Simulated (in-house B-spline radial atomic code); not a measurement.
Ionisation energies with and without relativity, with size and susceptibility from the Dirac run. Dirac energy differences include first-order Breit, QED and recoil terms. NIST's values go from ground level to ground level; the uncertainty of those that are theory runs from under 0.1 % in few-electron ions to several per cent in heavy many-electron ones. Computed with a B-spline radial code for spherical atoms: non-relativistic Hartree-Fock and Dirac-Hartree-Fock, averages of the configuration (point nuclei without relativity, finite nuclei with it).

```
 ion  configuration     configuration after  ionisation non-relativistic (eV)  ionisation Dirac Breit and QED (eV)  tabulated value (eV)  tabulated kind  radius at density 0.001 (bohr)  diamagnetic susceptibility (10⁻⁶ cm³/mol)
Ac2+       [Rn] 7s1  [Xe] 4f14 5d10 6s2 6p6                            15.125                               16.598                17.436  semi-empirical                           4.602                                    -54.848
Th2+   [Rn] 5f1 6d1                [Rn] 5f1                            17.783                               16.608                 18.32  semi-empirical                           4.167                                    -50.204
Pa2+   [Rn] 5f2 6d1                [Rn] 5f2                                 ?                                    ?                     ?  semi-empirical                               ?                                          ?
 U2+       [Rn] 5f4                [Rn] 5f3                                 ?                                    ?                     ?        measured                               ?                                          ?
Np2+       [Rn] 5f5                [Rn] 5f4                            23.367                               17.276                  19.7  semi-empirical                           3.782                                    -45.487
Pu2+       [Rn] 5f6                [Rn] 5f5                            24.706                               18.264                  21.1  semi-empirical                           3.731                                    -44.876
```

Q: Fill in the row of Pa2+.

A: ionisation non-relativistic (eV): 18.058; ionisation Dirac Breit and QED (eV): 16.920; tabulated value (eV): 18.6; radius at density 0.001 (bohr): 4.122; diamagnetic susceptibility (10⁻⁶ cm³/mol): -49.77.

Q: Fill in the row of U2+.

A: ionisation non-relativistic (eV): 21.988; ionisation Dirac Breit and QED (eV): 16.232; tabulated value (eV): 19.8; radius at density 0.001 (bohr): 3.834; diamagnetic susceptibility (10⁻⁶ cm³/mol): -46.076.

Run times: 24 timed runs behind this took 0.1 to 2.6 s of wall time each (median 0.76 s), on one thread (processor not recorded).
